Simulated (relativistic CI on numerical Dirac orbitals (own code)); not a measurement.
## Bk LXX: computed level list

Method of calculation: Dirac-Coulomb-Breit CI, separate exchange-only KLI orbitals for each configuration, QED by a radiative potential, unscaled Slater integrals (own radial code, finite nucleus).

CI space (outside the closed core [Ne]): 3s2.3p6.3d10, 3s2.3p6.3d9.4s, 3s2.3p6.3d9.4p, 3s2.3p6.3d9.4d, 3s2.3p5.3d10.4s, 3s2.3p6.3d9.4f, 3s2.3p5.3d10.4p, 3s2.3p6.3d8.4s2, 3s2.3p6.3d8.4s.4p, 3s2.3p5.3d10.4d, 3s2.3p6.3d9.5s, 3s2.3p6.3d8.4s.4d, 3s2.3p6.3d8.4p2, 3s2.3p5.3d10.4f, 3s.3p6.3d10.4s, 3s2.3p5.3d9.4s2. Levels of other configurations are missing.

| No. | Configuration | Term | J | E (eV) | % | Lifetime (s) | jj configuration (%) |
| --- | --- | --- | --- | --- | --- | --- | --- |
| 41 | 3s2.3p6.3d9.4f | 3G° | 4 | 4166.96 | 51 | 1.41e-12 | 3d5/2^5 4f5/2 (100) |
| 42 | 3s2.3p6.3d9.4d | 3P | 1 | 4168.85 | 51 | 1.09e-12 | 3d3/2^3 3d5/2^6 4d5/2 (100) |
| 43 | 3s2.3p6.3d9.4d | 3G | 4 | 4172.82 | 49 | 1.08e-12 | 3d3/2^3 3d5/2^6 4d5/2 (100) |
| 44 | 3s2.3p6.3d9.4d | 3D | 2 | 4175.92 | 50 | 9.96e-13 | 3d3/2^3 3d5/2^6 4d5/2 (100) |
| 45 | 3s2.3p6.3d9.4d | 3F | 3 | 4178.53 | 51 | 1.05e-12 | 3d3/2^3 3d5/2^6 4d5/2 (100) |
| 46 | 3s2.3p6.3d9.4f | 3H° | 6 | 4183.49 | 100 | 2.66e-12 | 3d5/2^5 4f7/2 (100) |
| 47 | 3s2.3p6.3d9.4f | 1D° | 2 | 4185.91 | 54 | 2.54e-12 | 3d5/2^5 4f7/2 (99) |
| 48 | 3s2.3p6.3d9.4f | 3F° | 4 | 4192.78 | 65 | 2.57e-12 | 3d5/2^5 4f7/2 (100) |
| 49 | 3s2.3p6.3d9.4f | 3G° | 5 | 4195.05 | 83 | 2.52e-12 | 3d5/2^5 4f7/2 (100) |
| 50 | 3s2.3p6.3d9.4f | 1F° | 3 | 4196.04 | 47 | 2.48e-12 | 3d5/2^5 4f7/2 (99) |
| 51 | 3s2.3p6.3d9.4f | 1P° | 1 | 4225.12 | 42 | 1.04e-15 | 3d5/2^5 4f7/2 (92) |
| 52 | 3s2.3p6.3d9.4f | 3H° | 4 | 4400.87 | 85 | 1.45e-12 | 3d3/2^3 3d5/2^6 4f5/2 (100) |
| 53 | 3s2.3p6.3d9.4f | 3F° | 2 | 4404.85 | 51 | 1.45e-12 | 3d3/2^3 3d5/2^6 4f5/2 (99) |
| 54 | 3s2.3p6.3d9.4f | 3G° | 3 | 4412.43 | 70 | 1.39e-12 | 3d3/2^3 3d5/2^6 4f5/2 (100) |
| 55 | 3s2.3p5.3d10.4p | 3D | 3 | 4420.08 | 100 | 9.36e-14 | 3p3/2^3 4p3/2 (100) |
| 56 | 3s2.3p5.3d10.4p | 1P | 1 | 4420.28 | 56 | 9.75e-14 | 3p3/2^3 4p3/2 (100) |
| 57 | 3s2.3p6.3d9.4f | 3P° | 2 | 4426.19 | 48 | 2.58e-12 | 3d3/2^3 3d5/2^6 4f7/2 (99) |
| 58 | 3s2.3p5.3d10.4p | 3P | 2 | 4427.75 | 67 | 9.21e-14 | 3p3/2^3 4p3/2 (100) |
| 59 | 3s2.3p6.3d9.4f | 3H° | 5 | 4430.44 | 47 | 2.58e-12 | 3d3/2^3 3d5/2^6 4f7/2 (100) |
| 60 | 3s2.3p6.3d9.4f | 3F° | 3 | 4435.53 | 42 | 2.53e-12 | 3d3/2^3 3d5/2^6 4f7/2 (100) |
| 61 | 3s2.3p6.3d9.4f | 3G° | 4 | 4437.44 | 46 | 2.52e-12 | 3d3/2^3 3d5/2^6 4f7/2 (100) |
| 62 | 3s2.3p6.3d9.4f | 1P° | 1 | 4437.90 | 58 | 7.25e-16 | 3d3/2^3 3d5/2^6 4f5/2 (97) |
| 63 | 3s2.3p5.3d10.4p | 1S | 0 | 4459.53 | 63 | 9.53e-14 | 3p3/2^3 4p3/2 (98) |
| 64 | 3s2.3p5.3d10.4d | 3P° | 0 | 4640.00 | 100 | 8.82e-14 | 3p3/2^3 4d3/2 (100) |
| 65 | 3s2.3p5.3d10.4d | 3P° | 1 | 4646.03 | 58 | 2.10e-14 | 3p3/2^3 4d3/2 (100) |
| 66 | 3s2.3p5.3d10.4d | 3F° | 3 | 4646.35 | 53 | 8.23e-14 | 3p3/2^3 4d3/2 (100) |
| 67 | 3s2.3p5.3d10.4d | 3D° | 2 | 4651.34 | 54 | 8.33e-14 | 3p3/2^3 4d3/2 (100) |
| 68 | 3s2.3p5.3d10.4d | 3F° | 4 | 4732.76 | 100 | 1.59e-13 | 3p3/2^3 4d5/2 (100) |
| 69 | 3s2.3p5.3d10.4d | 1D° | 2 | 4736.16 | 48 | 1.66e-13 | 3p3/2^3 4d5/2 (100) |
| 70 | 3s2.3p5.3d10.4d | 1P° | 1 | 4736.30 | 62 | 2.25e-15 | 3p3/2^3 4d5/2 (100) |
| 71 | 3s2.3p5.3d10.4d | 3D° | 3 | 4740.56 | 71 | 1.61e-13 | 3p3/2^3 4d5/2 (100) |
| 72 | 3s2.3p5.3d10.4f | 3D | 1 | 4955.30 | 100 | 1.84e-13 | 3p3/2^3 4f5/2 (100) |
| 73 | 3s2.3p5.3d10.4f | 3G | 4 | 4963.41 | 54 | 1.66e-13 | 3p3/2^3 4f5/2 (100) |
| 74 | 3s2.3p5.3d10.4f | 3D | 2 | 4964.74 | 60 | 1.77e-13 | 3p3/2^3 4f5/2 (93) |
| 75 | 3s2.3p5.3d10.4f | 3F | 3 | 4969.94 | 52 | 1.70e-13 | 3p3/2^3 4f5/2 (100) |
| 76 | 3s2.3p5.3d10.4f | 3G | 5 | 4986.97 | 100 | 1.76e-13 | 3p3/2^3 4f7/2 (100) |
| 77 | 3s2.3p5.3d10.4f | 1F | 3 | 4993.43 | 46 | 1.85e-13 | 3p3/2^3 4f7/2 (100) |
| 78 | 3s2.3p5.3d10.4f | 3F | 4 | 4999.33 | 71 | 1.77e-13 | 3p3/2^3 4f7/2 (100) |
| 79 | 3s2.3p5.3d10.4f | 1D | 2 | 5003.84 | 65 | 1.02e-13 | 3p3/2^3 4f7/2 (93) |
| 80 | 3s2.3p5.3d10.4s | 3P° | 0 | 5051.92 | 100 | 1.72e-14 | 3p1/2 3p3/2^4 4s (100) |
| 81 | 3s2.3p5.3d10.4s | 3P° | 1 | 5054.14 | 66 | 1.28e-14 | 3p1/2 3p3/2^4 4s (100) |
| 82 | 3s2.3p6.3d9.5s | 3D | 3 | 5189.71 | 100 | 2.01e-14 | 3d5/2^5 5s (100) |
| 83 | 3s2.3p6.3d9.5s | 1D | 2 | 5190.82 | 60 | 2.03e-14 | 3d5/2^5 5s (100) |
| 84 | 3s2.3p5.3d10.4p | 3D | 1 | 5210.13 | 74 | 1.71e-14 | 3p1/2 3p3/2^4 4p1/2 (100) |
| 85 | 3s2.3p5.3d10.4p | 3P | 0 | 5235.75 | 64 | 1.79e-14 | 3p1/2 3p3/2^4 4p1/2 (100) |
| 86 | 3s.3p6.3d10.4s | 3S | 1 | 5430.15 | 98 | 1.72e-14 | 3s 4s (98) |
| 87 | 3s2.3p6.3d9.5s | 3D | 1 | 5432.98 | 99 | 2.05e-14 | 3d3/2^3 3d5/2^6 5s (99) |
| 88 | 3s2.3p6.3d9.5s | 3D | 2 | 5433.28 | 60 | 1.98e-14 | 3d3/2^3 3d5/2^6 5s (100) |
| 89 | 3s.3p6.3d10.4s | 1S | 0 | 5451.77 | 100 | 1.79e-14 | 3s 4s (100) |
| 90 | 3s2.3p5.3d10.4p | 3P | 1 | 5651.55 | 50 | 1.62e-14 | 3p1/2 3p3/2^4 4p3/2 (99) |
| 91 | 3s2.3p5.3d10.4p | 3D | 2 | 5651.76 | 50 | 1.63e-14 | 3p1/2 3p3/2^4 4p3/2 (100) |
| 92 | 3s2.3p5.3d10.4d | 3F° | 2 | 5874.70 | 74 | 1.58e-14 | 3p1/2 3p3/2^4 4d3/2 (100) |
| 93 | 3s2.3p5.3d10.4d | 3D° | 1 | 5878.61 | 50 | 4.25e-15 | 3p1/2 3p3/2^4 4d3/2 (100) |
| 94 | 3s2.3p5.3d10.4d | 3P° | 2 | 5963.65 | 47 | 1.77e-14 | 3p1/2 3p3/2^4 4d5/2 (100) |
| 95 | 3s2.3p5.3d10.4d | 3F° | 3 | 5964.24 | 44 | 1.74e-14 | 3p1/2 3p3/2^4 4d5/2 (100) |
| 96 | 3s2.3p6.3d8.4s2 | 3F | 4 | 6082.04 | 83 | 1.19e-11 | 3d5/2^4 (99) |
| 97 | 3s2.3p6.3d8.4s2 | 1D | 2 | 6095.90 | 48 | 1.13e-11 | 3d5/2^4 (99) |
| 98 | 3s2.3p6.3d8.4s2 | 1S | 0 | 6127.35 | 55 | 7.55e-12 | 3d5/2^4 (99) |
| 99 | 3s2.3p5.3d10.4f | 3G | 3 | 6192.28 | 73 | 1.75e-14 | 3p1/2 3p3/2^4 4f5/2 (100) |
| 100 | 3s2.3p5.3d10.4f | 3F | 2 | 6200.99 | 44 | 1.68e-14 | 3p1/2 3p3/2^4 4f5/2 (100) |
| 101 | 3s2.3p6.3d8.4s.4p | 5D° | 4 | 6220.20 | 30 | 2.10e-11 | 3d5/2^4 4s 4p1/2 (100) |
| 102 | 3s2.3p5.3d10.4f | 3D | 3 | 6220.37 | 54 | 1.79e-14 | 3p1/2 3p3/2^4 4f7/2 (100) |
| 103 | 3s2.3p5.3d10.4f | 3G | 4 | 6222.33 | 41 | 1.75e-14 | 3p1/2 3p3/2^4 4f7/2 (100) |
| 104 | 3s2.3p6.3d8.4s.4p | 3G° | 5 | 6232.35 | 44 | 2.14e-11 | 3d5/2^4 4s 4p1/2 (100) |
| 105 | 3s2.3p6.3d8.4s.4p | 3F° | 4 | 6234.44 | 26 | 8.04e-12 | 3d5/2^4 4s 4p1/2 (100) |
| 106 | 3s2.3p6.3d8.4s.4p | 3D° | 2 | 6234.63 | 28 | 2.62e-11 | 3d5/2^4 4s 4p1/2 (100) |
| 107 | 3s2.3p6.3d8.4s.4p | 3D° | 3 | 6235.09 | 36 | 6.93e-12 | 3d5/2^4 4s 4p1/2 (100) |
| 108 | 3s2.3p6.3d8.4s.4p | 3D° | 3 | 6246.88 | 32 | 1.51e-11 | 3d5/2^4 4s 4p1/2 (100) |
| 109 | 3s2.3p6.3d8.4s.4p | 1D° | 2 | 6247.97 | 24 | 9.63e-12 | 3d5/2^4 4s 4p1/2 (100) |
| 110 | 3s2.3p6.3d8.4s.4p | 3D° | 1 | 6248.18 | 34 | 8.65e-12 | 3d5/2^4 4s 4p1/2 (100) |

Energies count from the lowest computed level; ° marks odd parity; lifetimes are radiative, by E1, M1, E2, M2 decay to levels of this space only. Filled j subshells are mostly left out of the jj labels.

The mean weight of the leading LS term, summed over parents, in these 70 levels is 61 %, and that of the leading jj configuration (from the same eigenvectors) 99 %, so jj coupling describes them better and the LS labels are nominal.

At this charge energies of transitions that change n are usually good to better than 1 %, and those within a shell (Δn = 0) to a few per cent.

LS names give the leading component of a level, which can be under half, so a name can repeat, a term be missing and a line seem to break the LS rules.

Cost: the run behind this needed 1.5 s of wall time on one thread (processor not recorded).
